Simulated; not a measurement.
A set of 12 reactions (isomerisation), with CCSD(T)/CBS values in kJ/mol:

| reaction | ΔE |
| --- | --- |
| `COCC#N` → `C=C(O)C=N` | -25.3 |
| `C#C/N=C/O` → `C#COC=N` | 65.1 |
| `O[SiH2]/C=C/[SeH]` → `CC1(O)[SiH2][Se]1` | 77.8 |
| `O[SiH]1C[Se]C1` → `CC1(O)[SiH2][Se]1` | 166.3 |
| `SC1C[SiH2]1` → `C=CS[SiH3]` | -95.4 |
| `SB1CO1` → `OB1CS1` | -81.4 |
| `[CH3][SnH]([OH])[SH]` → `C[O][SnH2][SH]` | 106.0 |
| `O[SiH]1[SiH2]CS1` → `O[Si]1(S)C[SiH2]1` | 56.9 |
| `[SiH3]B1CO1` → `O[SiH]1BC1` | -5.8 |
| `F[CH](F)[AlH][SiH3]` → `C[SiH2][Al]([F])[F]` | -563.1 |
| `O[SiH]1[SiH2]CS1` → `SC1O[SiH2][SiH2]1` | 196.8 |
| `SC1C[SiH2]1` → `S[SiH]1CC1` | -103.9 |

Computed with an electronic-structure code on PBE0-D4/def2-TZVP structures; ΔE is electronic, products minus reactants. CCSD(T)/CBS adds triple-zeta CCSD(T) − MP2 to the extrapolated MP2 energy (def2 sets, frozen cores). This one scheme is used for every species. Double bonds are as drawn, so ΔE can hold a change between cis and trans. DFT in def2-TZVPP. B3LYP here is the variant with VWN-RPA as its local correlation; programs differ in this. Elements past krypton have def2 core potentials. For Se, Sn outer-core shells are correlated without core-valence functions, which leaves a few kJ/mol of doubt a bond. Scalar relativity is left out up to krypton. Each species was taken in one conformer, which may not be the lowest. Close contacts that the SMILES don't draw, and that count in the energies: Se···Si 2.66 Å in `O[SiH]1C[Se]C1`; Al···F 1.99 Å in `F[CH](F)[AlH][SiH3]`.

(1) Give the mean, mean absolute and largest difference (level minus CCSD(T)/CBS, kJ/mol) for: r2SCAN-D4, B3LYP-D4, ωB97X-V, ωB97M-V, PBE, r2SCAN, PBE0, B3LYP, MP2/def2-TZVPP, SCS-MP2/def2-TZVPP, CCSD/def2-TZVPP, SCS-MP2/def2-QZVPP, MP2/CBS(def2), CCSD/CBS(def2). (Estimate.)

The largest T1 diagnostic in the set is 0.016, for `[SiH3]B1CO1` (customary mark 0.02).

CCSD(T)/CBS is a level of theory with its own doubt, and the functionals carry their triple-zeta basis error, so these figures describe this set and don't rank the functionals.

## Answers

(1) Computed: 
```csv
level,mean,mean absolute,largest
r2SCAN-D4,-2.5,9.3,21.6
B3LYP-D4,-0.5,8.4,18.8
ωB97X-V,3.5,8.4,27.4
ωB97M-V,1.5,4.7,21.2
PBE,-1.8,14.0,41.2
r2SCAN,-2.5,9.3,21.7
PBE0,-0.9,9.5,23.9
B3LYP,0.1,9.6,19.4
MP2/def2-TZVPP,1.0,5.7,-17.3
SCS-MP2/def2-TZVPP,3.4,5.7,23.0
CCSD/def2-TZVPP,2.9,5.9,14.1
SCS-MP2/def2-QZVPP,2.5,4.8,17.9
MP2/CBS(def2),-0.8,7.9,-26.7
CCSD/CBS(def2),1.2,2.5,6.6
```

Wall times of runs on species here (7 to 11 atoms): PBE0-D4/def2-TZVPP single point (21 runs), 0.85 to 7 s each on 2 to 4 threads; r2SCAN-D4/def2-TZVPP single point (21 runs), 1.4 to 11 s each on 2 to 4 threads; wB97X-V/def2-TZVPP single point (21 runs), 2 to 18 s each on 2 to 4 threads; MP2/def2-QZVPP single point (20 runs), 4.1 to 53 s each on 2 to 4 threads, plus one NVIDIA H100 GPU for one of the runs; PBE0-D4/def2-TZVP relaxation (21 runs), 9.5 s to 2.9 min each on 2 to 4 threads, plus one NVIDIA H100 GPU for one of the runs; PBE0-D4/def2-TZVP vibrational analysis (13 runs), 32 s to 5.5 min each on 2 to 4 threads. They ran on various AMD EPYC, Arm Neoverse and Intel Xeon processors (where recorded). Some hosts and some GPUs were shared, and the program was a development build.
